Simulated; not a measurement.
Ca IV, configuration [Ne] 3s2 3p5. All-electron calculation, non-relativistic Kohn-Sham, OLYP, spin-unpolarised, spherical densities, point nucleus. Program: a radial shooting solver on a logarithmic mesh with Libxc functionals.

Normalised radial functions P(r) = r R(r), r in bohr:

```
   r/bohr * 3s (the largest magnitude, 1.06, reaches the edge; | marks zero)
 0.003556                             | *
 0.004009                             | *
 0.004485                             | *
 0.005056                             | *
 0.005701                             | *
 0.006377                             |  *
  0.00719                             |  *
 0.008106                             |  *
 0.009067                             |   *
  0.01022                             |   *
  0.01153                             |   *
  0.01289                             |    *
  0.01454                             |    *
  0.01639                             |     *
  0.01833                             |     *
  0.02067                             |     *
   0.0233                             |      *
  0.02607                             |      *
  0.02939                             |      *
  0.03314                             |       *
  0.03706                             |       *
  0.04179                             |       *
  0.04712                             |      *
   0.0527                             |      *
  0.05942                             |     *
    0.067                             |     *
  0.07494                             |   *
  0.08449                             |  *
  0.09526                             |*
   0.1066                            *|
   0.1201                          *  |
   0.1355                        *    |
   0.1515                     *       |
   0.1708                   *         |
   0.1926                 *           |
   0.2154                *            |
   0.2429               *             |
   0.2739               *             |
   0.3063                 *           |
   0.3454                   *         |
   0.3894                       *     |
   0.4356                           * |
   0.4911                             |   *
   0.5537                             |         *
   0.6193                             |              *
   0.6983                             |                   *
   0.7873                             |                       *
   0.8806                             |                         *
   0.9929                             |                          *
    1.119                             |                         *
    1.252                             |                       *
    1.412                             |                   *
    1.592                             |               *
     1.78                             |           *
    2.007                             |        *
    2.263                             |     *
    2.532                             |  *
    2.854                             | *
    3.218                             |*
      3.6                             *
    4.059                             *
```

3s: eigenvalue -79.102 eV, 2 radial nodes at r = 0.102, 0.452 bohr, <r> = 1.13 bohr, 90 % of the charge inside 1.67 bohr.

Timing: the run behind this took 0.08 s of wall time on one thread of Intel Xeon Platinum 8259CL. The host was shared with other jobs.
